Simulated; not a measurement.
PBE against CCSD(T) for SeCl. Each level is taken at its own relaxed geometries (where no basis is named, def2-TZVP; correlated levels with the program's default frozen cores; DFT functionals carry a dispersion term only where D3 is named; B3LYP without a tag has the VWN-RPA local term).

The structure compared is the lowest at CCSD(T) among those that both levels reach and that pass the checks made (modes over 15 cm⁻¹, clear bonding, no singlet with degenerate open orbitals and, where defined, T1 under 0.022 for singlets or 0.03 for open shells and <S²> within 0.1 of the pure value). Its geometry at CCSD(T):

```xyz
2

Se    -0.6215    -0.6449    -0.5835
Cl     0.6215     0.6449     0.5835
```
Charge 0, spin multiplicity 2.

```json
[
 {"quantity": "mean Cl–Se bond of the doublet (Å)", "B3LYP/6-31G*": "2.168", "PBE": "[?]", "r2SCAN": "2.128", "B3LYP (VWN5)": "2.148", "PBE0": "2.120", "CCSD(T)": "2.138"},
 {"quantity": "highest mode of the doublet (cm⁻¹)", "B3LYP/6-31G*": "428", "PBE": "[?]", "r2SCAN": "446", "B3LYP (VWN5)": "431", "PBE0": "456", "CCSD(T)": "443"}
]
```

Problem. Estimate the withheld PBE values from the levels shown.

Solution. 
- mean Cl–Se bond of the doublet (Å), PBE: 2.143
- highest mode of the doublet (cm⁻¹), PBE: 433

PBE − CCSD(T): mean Cl–Se bond of the doublet (Å) +0.005; highest mode of the doublet (cm⁻¹) -9.

Open shells are unrestricted. CCSD(T) started from a stationary point reached with PBE0/def2-TZVP. Multiplicity 4 is left out (a doubt on the state at CCSD(T)). The multiplicity alone is fixed; the levels may sit in different spatial states. 

CCSD(T) is a level with limits of its own, so these are differences from it and not errors. Atoms up to krypton are treated without relativity. Differences are taken before rounding.
Like structures have the same bonds, angles within 12° and torsions within 30°; open shells and d-metal species must also agree within 0.045 Å and 12 % in the top mode, and such a diatomic may not be both longer by over 0.015 Å and stiffer by over 3 % at one level, to screen out the grossest mismatches of electronic state.
Bonds are judged by distance (1.2 times the sum of covalent radii, 1.32 for bridging hydrogen, 1.5 where pieces are held stiffly; atoms across a flat four-ring of two O, N, S or halogen bridges, and doubly bridged s-block atoms, are not joined).
